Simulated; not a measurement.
`C[O][Ti]([SH])([Cl])[Cl]` → `[CH2]` (triplet) + `[OH][Ti]([SH])([Cl])[Cl]`  (formal loss of a carbene)

Program: an electronic-structure code. Geometries: PBE0-D4/def2-TZVP. ΔE: electronic, gas phase. CBS: MP2 limit from def2 TZ/QZ plus the TZ coupled-cluster correction, frozen cores. This one scheme is used for every species. Functionals use def2-TZVPP. B3LYP here is the variant with VWN-RPA as its local correlation; programs differ in this. Triplets are unrestricted, without spin–orbit coupling. For Ti outer-core shells are correlated without core-valence functions, which leaves a few kJ/mol of doubt a bond. Scalar relativity is left out up to krypton. One conformer a species, not always the lowest.

`C[O][Ti]([SH])([Cl])[Cl]`:

```xyz
10

C    -0.357    1.545   -1.224
O    -0.125    0.452   -0.388
Ti   -0.011   -1.007    0.519
S     1.577   -0.542    2.077
Cl   -1.924   -1.483    1.488
Cl    0.626   -2.680   -0.755
H    -1.395    1.870   -1.122
H     0.309    2.363   -0.941
H    -0.163    1.261   -2.261
H     1.464   -1.778    2.605
```

`[CH2]` (triplet):

Z-matrix (Å, degrees):
```
C
H 1 1.079
H 1 1.079 2 134.9
```

`[OH][Ti]([SH])([Cl])[Cl]`:

```xyz
7

O    -0.050   -0.634   -1.611
Ti    0.109   -0.248    0.083
S    -1.090    1.659    0.339
Cl   -0.710   -1.821    1.370
Cl    2.195    0.122    0.628
H     0.360   -0.761   -2.467
H    -0.812    1.683    1.658
```

(1) Is it downhill or uphill in electronic energy at CCSD(T)/CBS, and by how much? (Estimate.)

(2) What do these levels give: PBE-D4, PBE0-D4, ωB97X-V, ωB97M-V, B2PLYP, r2SCAN, B3LYP, CCSD/def2-TZVPP, CCSD(T)/def2-TZVPP, SCS-MP2/def2-QZVPP, MP2/CBS(def2), CCSD/CBS(def2)? (An estimate is asked.)

Largest T1 diagnostic among the species: 0.026, so the coupled-cluster value is less sure than usual.

## Answers

(1) The program gave: Uphill: ΔE = +96.9 kcal/mol.

(2) The calculation gave: PBE-D4 98.9, PBE0-D4 96.4, ωB97X-V 99.7, ωB97M-V 96.8, B2PLYP 96.2, r2SCAN 91.3, B3LYP 94.5, CCSD/def2-TZVPP 92.0, CCSD(T)/def2-TZVPP 95.2, SCS-MP2/def2-QZVPP 100.1, MP2/CBS(def2) 99.7, CCSD/CBS(def2) 93.8 kcal/mol.

In def2-TZVPP, CCSD(T) changes the Hartree–Fock value by +31.6 kcal/mol (the triples alone add +3.1 kcal/mol) and MP2 changes it by +34.4 kcal/mol. The D4 term adds +2.1 kcal/mol with B3LYP and +1.2 kcal/mol with PBE0; it sums over pairs of atoms, weighted by their polarisabilities, and B3LYP, whose exchange is more repulsive, gets the larger term. From PBE to PBE0 (25 % exact exchange), in def2-TZVPP and without D4, ΔE moves by −2.5 kcal/mol.

Wall times of runs on species here (3 to 10 atoms): PBE-D4/def2-TZVPP single point (3 runs), 0.5 to 3.6 s each on 2 to 4 threads, plus one NVIDIA H100 GPU for one of the runs; CCSD(T)/def2-QZVPP single point, 5.5 s on 2 threads; wB97X-V/def2-TZVPP single point (3 runs), 0.96 to 12 s each on 2 to 4 threads, plus one NVIDIA H100 GPU for one of the runs; wB97M-V/def2-TZVPP single point (3 runs), 1.6 to 18 s each on 2 to 4 threads, plus one NVIDIA H100 GPU for one of the runs; CCSD(T)/def2-TZVPP single point (3 runs), 1 s to 4.1 min each on 2 to 4 threads, plus one NVIDIA H100 GPU for one of the runs; PBE0-D4/def2-TZVP vibrational analysis (2 runs), 1.9 s to 2.1 min each on 2 to 4 threads. They ran on AMD EPYC 7R13 or Arm Neoverse V2. The hosts and some GPUs were shared with other jobs. The program was a development build.
